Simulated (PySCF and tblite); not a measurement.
Results of a calculation; reference values are marked as such.
System: C3H8SeSi, numbered as in [CH2:1]1[CH2:2][Se:3][CH2:4][SiH2:5]1.

For the inversion of the 5-membered ring (1–2–3–4–5): electronic barrier 1.58 kcal/mol, zero-point change -0.13 kcal/mol, thermal and entropy terms at 350 K a further 0.48 kcal/mol (symmetry numbers apart). The minimum is C1, the saddle C1. Level: PBE0/pcSseg-1 + D3(BJ), IEF-PCM acetonitrile on PBE0-D3(BJ)/def2-SVP stationary points, with GFN2-xTB thermal terms. Rates follow Eyring's equation with the number of equivalent paths and no tunnelling. Run with tblite and PySCF.

Question: How many equivalent paths lead out of the minimum?

Answer: 2: the symmetry number of the minimum is 1, that of the saddle displaced along its mode 1, and since the end is the start again or its mirror image, the same path run backwards is a second way out.

Question: Work out the rate at 350 K.

Answer: ΔG‡ = 1.93 kcal/mol; k_B T/h = 7.3×10¹² s⁻¹; exp(−ΔG‡/RT) = 0.062; times 2 gives k = 9.1×10¹¹ s⁻¹. Wigner's tunnelling factor for the 111i cm⁻¹ mode would be 1.01.

Spin–orbit effects of heavy atoms on shieldings are missing.

Cost: the run behind this (13 atoms in its input) took 3.9 min of wall time on one thread of AMD EPYC 7B13, with a peak memory of 0.87 GiB. The host was shared with other jobs, which can slow a run.
